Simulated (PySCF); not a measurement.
Al(H)3(OMe2) (C2H9AlO), SMILES O(C)C.[AlH3] (of its parts, which are bonded in the computed structure), neutral, multiplicity 1. Coordinates come from a PBE-D3(BJ)/def2-SVP optimisation. The structure was generated by enumeration; whether it is a known compound was not checked.

Computed with PBE-D3(BJ)/def2-SVP in PySCF.

Harmonic wavenumbers (cm⁻¹): 88, 108, 198, 210, 240, 297, 452, 497, 501, 738, 746, 753, 913, 1070, 1118, 1140, 1157, 1227, 1386, 1405, 1406, 1413, 1421, 1439, 1803, 1822, 1827, 2954, 2959, 3046, 3051, 3106, 3106. Rotational constants (GHz): 8.217, 3.822, 2.850; symmetry number 1.

Question: Work out the zero-point energy and the ideal-gas rigid-rotor harmonic-oscillator thermochemistry at 298.15 K and 1 atm.

Answer: ZPE = ½ Σ hcν = ½ × 43596 cm⁻¹ = 260.76 kJ/mol. H − E(el) = 283.06 kJ/mol. Entropy in J/(mol K): translation 162.77, rotation 107.48, vibration 74.67, total 344.91. G − E(el) = 180.23 kJ/mol. Cp = 114.97 J/(mol K). Modes under 150 cm⁻¹ make the vibrational entropy uncertain.
